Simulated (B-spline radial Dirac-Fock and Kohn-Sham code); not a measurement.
## Ionisation of each subshell: Ds⁸⁷⁺

System: darmstadtium as Ds⁸⁷⁺ in the configuration [Ar] 3d5 (predicted ground configuration); nuclear rms radius 6.0522 fm (A = 282).

Calculated with a radial B-spline solver, using ΔSCF Dirac-Fock with Breit, self-energy and vacuum polarisation, finite nucleus, configuration average. Correlation energy is missing from these numbers. Energies are counted from the vacuum level.

All terms are in eV, carry their sign (relaxation lowers the binding energy) and add up to the binding energy; ⟨r⟩ is the mean radius of the orbital in the initial state.

```tsv
subshell	−ε (Koopmans)	relaxation	Breit	self-energy	vacuum polarisation	binding energy	⟨r⟩ (bohr)
1s	191026.7	-61.17	-915.13	-748.22	252.58	189554.7	0.010
2s	44688.6	-17.42	-127.01	-143.16	48.49	44449.5	0.042
2p1/2	43692.7	-23.26	-210.32	-30.47	11.50	43440.2	0.032
2p3/2	33800.0	-15.06	-90.04	-13.72	-1.07	33680.1	0.045
3s	16875.2	-2.58	-31.20	-35.77	12.58	16818.2	0.107
3p1/2	16442.4	-3.43	-50.41	-9.03	3.44	16383.0	0.099
3p3/2	13850.4	-2.04	-21.27	-4.85	-0.29	13822.0	0.119
3d	13022.4	-2.74	-15.30	0.38	-0.30	13004.5	0.106
```

For the deepest level, K (1s), the Breit terms make up -0.483 % of the binding energy, QED -0.261 % and orbital relaxation -0.032 %.

Spin-orbit splittings: 2p 9760.1 eV, 3p 2561.0 eV.

Going to the tabulated ground configuration of the next ion removes an electron from M4,5 (3d), computed at 13004.5 eV. NIST lists 12810 ± 250 eV as the ionisation energy of this species (theoretical), -194.49 eV from the computed value, within the stated uncertainty.
